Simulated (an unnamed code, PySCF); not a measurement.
Energy difference 3 R1 + R2 → P1, each structure at its B3LYP-D3(BJ)/def2-TZVP stationary point, reached from a drawn start (curvature not checked).
R1, H2O (SMILES O) (charge 0, multiplicity 1, Z-matrix in Å and degrees):
```
O
H 1 0.9627
H 1 0.9627 2 105.24
```
R2: CH2O3 (SMILES O=C(O)O), charge 0, multiplicity 1.
P1, CH8O6 (SMILES O.O.O.O=C(O)O) (charge 0, multiplicity 1):
```xyz
15

O      0.95369    -1.03394    -1.60765
C     -0.31900    -0.89171    -1.83262
O     -1.10504    -0.16488    -1.23991
O     -0.71177    -1.67459    -2.84759
H      1.26967    -0.44915    -0.83629
H     -1.65913    -1.52163    -2.96686
O      0.40948    -0.17115     2.64236
H     -0.23314     0.43472     2.22405
H     -0.06308    -0.98796     2.82889
O      1.81645     0.41949     0.34417
H      1.33779     1.26151     0.33926
H      1.54687     0.02790     1.20303
O     -0.79664     1.54935     0.83986
H     -0.97880     0.96420     0.06987
H     -1.46746     2.23804     0.83942
```

| level | reaction energy (eV) | minus MP2/CBS(aug-cc-pVTZ, aug-cc-pVQZ) + ΔCCSD(T)/aug-cc-pVDZ |
|---|---|---|
| PBE-D4/def2-TZVPPD | -1.469 | -0.131 |
| BLYP/def2-TZVPPD | -1.100 | 0.239 |
| revPBE-D4/def2-TZVPPD | -1.264 | 0.075 |
| B3LYP-D4/def2-TZVPPD | -1.383 | -0.044 |
| PBE0-D4/def2-TZVPPD | -1.424 | -0.085 |
| BHLYP/def2-TZVPPD | -1.255 | 0.083 |
| B2PLYP-D3(BJ)/def2-TZVPPD | -1.352 | -0.014 |
| MP2/aug-cc-pVDZ | -1.377 | -0.038 |
| MP2/aug-cc-pVQZ | -1.349 | -0.010 |
| MP2/CBS(aug-cc-pVTZ, aug-cc-pVQZ) | -1.342 | -0.003 |
| SCS-MP2/aug-cc-pVDZ | -1.238 | 0.101 |
| CCSD/aug-cc-pVDZ | -1.278 | 0.060 |
| CCSD(T)/aug-cc-pVDZ | -1.374 | -0.035 |
| MP2/CBS(aug-cc-pVTZ, aug-cc-pVQZ) + ΔCCSD(T)/aug-cc-pVDZ | -1.339 | 0.000 |

 The comparison column counts from a level with limits of its own.

P less R. No zero-point or thermal terms. One arrangement of each flexible species, with no search for the lowest. No counterpoise correction.

Frozen-core correlation throughout. CBS: X⁻³ extrapolation of the correlation energy, Hartree–Fock from the larger set.

The values were computed with the unnamed code (Gaussian orbitals); PySCF for the D3/D4 terms. No computed number here is a measurement.

The unnamed code is a quantum-chemistry and plane-wave program.
